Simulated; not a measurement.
The numbers below are computed, except where a source is named.
All-electron atom: Es+ in [Xe] 4f14 5d10 5f11 6p6 7s1 6d2 (not the ground configuration). Level of theory: scalar-relativistic Kohn-Sham, revPBE, spin-polarised, spherical densities, point nucleus; open shells are filled with parallel spins first (spin-orbit coupling, left out, can overturn this in heavy ions) (a radial shooting solver on a logarithmic mesh with Libxc functionals).

Local quantities along the radius. ELF = 1/(1 + alpha^2) is the electron localisation function; alpha = (tau - tau_W)/tau_unif compares the Pauli kinetic energy density with that of the uniform gas (summed over spins). tau is taken from the large components.

r (bohr)     ELF    alpha
0.0005084  1.000  0.01400
0.0006945  1.000  0.01603
0.0009565  1.000  0.01894
0.001307   0.999  0.02310
0.001799   0.999  0.02974
0.002458   0.998  0.04052
0.003385   0.996  0.06053
0.004625   0.990  0.09947
0.006319   0.967   0.1854
0.008701   0.862   0.4001
0.01189    0.569   0.8710
0.01637    0.339    1.396
0.02236    0.450    1.106
0.0308     0.705   0.6476
0.04208    0.715   0.6308
0.05748    0.429    1.153
0.07916    0.426    1.161
0.1081     0.694   0.6644
0.1489     0.486    1.029
0.2035     0.389    1.254
0.2802     0.713   0.6346
0.3828     0.457    1.090
0.5229     0.394    1.240
0.7202     0.650   0.7337
0.9839     0.413    1.192
1.355      0.397    1.232
1.851      0.412    1.194
2.549      0.304    1.514
3.482      0.352    1.358
4.758      0.228    1.841
6.552      0.026    6.162
8.951      0.000    55.89

On this mesh the ELF has minima near r = 0.016, 0.067, 0.17, 0.45, 1.2 bohr, which separate the shells, and maxima near 0.036 (0.75), 0.11 (0.69), 0.28 (0.71), 0.72 (0.65), 1.6 (0.43), 3.5 (0.35).

Self-consistent cycle (total energy in hartree, residual of the potential): 1: -33817.62142, 2e+01; 2: -33827.71669, 9e+00; 3: -33827.71977, 2e+00; 4: -33827.05928, 1e-01; 5: -33827.07652, 2e-01; 6: -33827.08214, 3e-02; 7: -33827.08426, 6e-03; 8: -33827.08427, 9e-05; 9: -33827.08428, 2e-04; 10: -33827.08428, 5e-05; 11: -33827.08428, 1e-05; 12: -33827.08428, 5e-07; 13: -33827.08428, 1e-07; 14: -33827.08428, 5e-08; 15: -33827.08428, 2e-08.

Time and hardware: the run behind this took 0.43 s on one thread (processor not recorded).
